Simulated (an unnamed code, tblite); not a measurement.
Removing an electron: GaMe2F (C2H6FGa). Total charge 0; singlet. Geometry: B3LYP-D4/def2-SVP. The unnamed code, gas phase; energy differences of separate SCF runs; the oxidised species was run as a doublet alone.

```xyz
10

Ga    0.075    0.110    0.518
C     1.452    0.895   -0.648
H     1.006    1.665   -1.299
H     1.903    0.129   -1.299
H     2.240    1.361   -0.039
C    -1.520   -0.993    0.183
H    -1.222   -1.993   -0.172
H    -2.160   -0.542   -0.592
H    -2.100   -1.107    1.110
F     0.325    0.474    2.239
```

The xTB rows come from tblite.

```json
{"level": "GFN1-xTB", "−HOMO (eV)": "11.27", "vertical IE (eV)": "14.28", "−LUMO (eV)": "5.39", "HOMO–LUMO gap (eV)": "5.88"}
{"level": "GFN2-xTB", "−HOMO (eV)": "10.94", "vertical IE (eV)": "14.09", "−LUMO (eV)": "6.27", "HOMO–LUMO gap (eV)": "4.66"}
{"level": "PBE0-D4/def2-TZVP", "−HOMO (eV)": "7.99", "vertical IE (eV)": "10.08", "−LUMO (eV)": "0.61", "HOMO–LUMO gap (eV)": "7.39"}
```

Q: Estimate the rows for PBE-D4/def2-TZVP, r2SCAN-D4/def2-TZVP.

A: 
```
              level  −HOMO (eV)  vertical IE (eV)  −LUMO (eV)  HOMO–LUMO gap (eV)
   PBE-D4/def2-TZVP        6.69              9.78        1.42                5.27
r2SCAN-D4/def2-TZVP        6.97              9.88        1.13                5.84
```

 Raw xTB energy differences between charge states are shifted by several eV; the methods need an empirical correction for them.

Cost (inputs of 10 atoms), wall time on Arm Neoverse V1: r2SCAN-D4/def2-TZVP single point in the unnamed code (2 runs), 2.8 to 6.5 s each on 4 threads. The times give a sense of scale. The hosts were shared, so the times are rough. The unnamed code was a development build.
